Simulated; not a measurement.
Task: Po3+, configuration [Hg] 6p1. All-electron calculation, Dirac Kohn-Sham, PBE, spin-unpolarised, spherical densities, finite nucleus; open shells are shared between the two j in proportion to 2j + 1; Fermi nuclear charge, rms radius 5.5628 fm. Program: a radial shooting solver on a logarithmic mesh with Libxc functionals. Some entries of the table are withheld. Estimate them.

orbital,occ.,eigenvalue (Ry),<1/r> (bohr^-1),<r> (bohr)
1s1/2,2,-6840.115,105.1,0.01554
2s1/2,2,-1235.246,26.11,0.06468
2p1/2,2,-1188.054,26.08,0.05291
2p3/2,4,-1007.533,20.52,0.06208
3s1/2,2,-301.3856,(1),0.1681
3p1/2,2,-279.8923,9.483,0.1587
3p3/2,4,-239.3350,8.026,0.1754
3d3/2,4,-204.0045,7.927,0.1521
3d5/2,6,-195.4389,7.608,0.1571
4s1/2,2,-71.73252,4.074,0.3700
4p1/2,2,-62.31593,3.965,0.3704
4p3/2,4,-52.25415,3.462,0.4052
4d3/2,4,-36.90922,3.269,0.4079
4d5/2,6,-35.03132,3.157,0.4189
4f5/2,6,-15.07621,2.836,0.4260
5s1/2,2,-14.72216,1.719,0.8102
4f7/2,8,-14.63675,2.794,0.4321
5p1/2,2,-11.40312,1.600,0.8591
5p3/2,4,-9.40756,1.415,0.9460
5d3/2,4,-4.71087,1.151,1.142
5d5/2,6,-4.45425,1.110,1.179
6s1/2,2,(2),0.6720,1.929
6p1/2,0.333333,-2.40062,0.5806,2.208
6p3/2,0.666667,-2.13259,0.5218,2.429

Result: 
(1) 3s1/2 <1/r> (bohr^-1): 9.569
(2) 6s1/2 eigenvalue (Ry): -3.20065

The run behind this took 0.22 s on one thread (processor not recorded).
